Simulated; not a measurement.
Reactions of CH8AlBOSi, SMILES `[BH2][AlH][O][SiH2]C`.

Computed with an electronic-structure code on PBE0-D4/def2-TZVP structures; ΔE is electronic, products minus reactants. CCSD(T)/CBS is the MP2 limit (def2-TZVPP, def2-QZVPP) plus CCSD(T) − MP2 in def2-TZVPP, frozen cores. This one scheme is used for every species. DFT in def2-TZVPP. def2 core potentials past Kr. For In, Mg, Te outer-core shells are correlated without core-valence functions, which leaves a few kJ/mol of doubt a bond. One conformer a species, not always the lowest.

```tsv
reaction	B2PLYP (eV)	CCSD/CBS(def2) (eV)	r2SCAN-D4 (eV)	PBE-D4 (eV)	CCSD(T)/CBS(def2) (eV)
`[BH2][AlH][O][SiH2]C` + NH₃ → `C[SiH2]N` + `[BH2][AlH][OH]`	0.72	0.73	0.72	0.64	0.72
`[BH2][AlH][O][SiH2]C` + `BO` → `B[O][AlH][BH2]` + `C[SiH2]O`	0.24	0.25	0.25	0.24	0.26
`[BH2][AlH][O][SiH2]C` + `[SiH3][TeH]` → `C[SiH2][Te][SiH3]` + `[BH2][AlH][OH]`	0.55	0.49	0.47	0.30	0.44
`[BH2][AlH][O][SiH2]C` + `OC(F)F` → `C[SiH2]OC(F)F` + `[BH2][AlH][OH]`	0.31	0.30	0.29	0.28	0.29
`[BH2][AlH][O][SiH2]C` + `OCO` → `C[SiH2]OCO` + `[BH2][AlH][OH]`	0.26	0.26	0.24	0.22	0.25
`[BH2][AlH][O][SiH2]C` + `[NH2][InH2]` → `C[NH][InH2]` + `[BH2][AlH][O][SiH3]`	0.91	0.94	0.96	0.91	0.93
`[BH2][AlH][O][SiH2]C` + `C=C(O)F` → `C=C(F)O[SiH2]C` + `[BH2][AlH][OH]`	0.21	0.22	0.21	0.18	0.20
`[BH2][AlH][O][SiH2]C` + `N[SiH3]` → `C[SiH2]N[SiH3]` + `[BH2][AlH][OH]`	0.60	0.58	0.58	0.49	0.55
`[BH2][AlH][O][SiH2]C` + `C[S][Mg][SH]` → `C[S][Mg][S]C` + `[BH2][AlH][O][SiH3]`	0.82	0.84	0.87	0.81	0.83
```

Largest T1 diagnostic: 0.016, for `C[NH][InH2]`.

Wall times of runs on species here (4 to 13 atoms): PBE-D4/def2-TZVPP single point (22 runs), 0.65 to 4.2 s each on 2 to 4 threads, plus one NVIDIA H100 GPU for one of the runs; PBE0-D4/def2-TZVP vibrational analysis (16 runs), 7.5 s to 2.9 min each on 2 to 4 threads. They ran on various AMD EPYC, Arm Neoverse and Intel Xeon processors (where recorded). Some hosts and some GPUs were shared, and the program was a development build.
